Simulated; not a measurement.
Consider the substitution at a C–B bond: `NCBBr` + `NBO` → `NBOCN` + `BBr`.

Computed with an electronic-structure code on PBE0-D4/def2-TZVP structures; ΔE is electronic, products minus reactants. CCSD(T)/CBS adds triple-zeta CCSD(T) − MP2 to the extrapolated MP2 energy (def2 sets, frozen cores). This one scheme is used for every species. DFT in def2-TZVPP. B3LYP here is the variant with VWN-RPA as its local correlation; programs differ in this. For Br outer-core shells are correlated without core-valence functions, which leaves a few kJ/mol of doubt a bond. Scalar relativity is left out up to krypton. One conformer a species, not always the lowest.

| level | ΔE (kJ/mol) | difference from CCSD(T)/CBS |
| --- | --- | --- |
| r2SCAN-D4 | 78.0 | 1.8 |
| B3LYP-D4 | 72.1 | -4.1 |
| ωB97M-V | 75.5 | -0.7 |
| B2PLYP | 71.5 | -4.7 |
| PBE | 78.8 | 2.6 |
| HF/def2-TZVPP | 57.0 | -19.2 |
| CCSD/def2-TZVPP | 70.7 | -5.5 |
| CCSD(T)/def2-TZVPP | 71.4 | -4.8 |
| MP2/CBS(def2) | 82.8 | 6.6 |
| CCSD/CBS(def2) | 75.4 | -0.8 |
| CCSD(T)/CBS | 76.2 | 0 |

Largest T1 diagnostic among the species: 0.012.

In def2-TZVPP, CCSD(T) changes the Hartree–Fock value by +14.5 kJ/mol (the triples alone add +0.8 kJ/mol) and MP2 changes it by +21.1 kJ/mol.

CCSD(T)/CBS has its own doubt, a few kJ/mol and more with outer-core shells, so smaller differences from it don't rank the levels.

Wall-clock times of runs on species here (4 to 12 atoms): PBE0-D4/def2-TZVPP single point (4 runs), 1.4 to 2.3 s each; r2SCAN-D4/def2-TZVPP single point (4 runs), 2.9 to 4.2 s each; PBE0-D4/def2-TZVP relaxation (4 runs), 7 to 88 s each; PBE0-D4/def2-TZVP vibrational analysis (3 runs), 18 s to 2.2 min each. They ran on 2 to 4 threads of Arm Neoverse V1 (where recorded). Some hosts were shared, and the program was a development build.
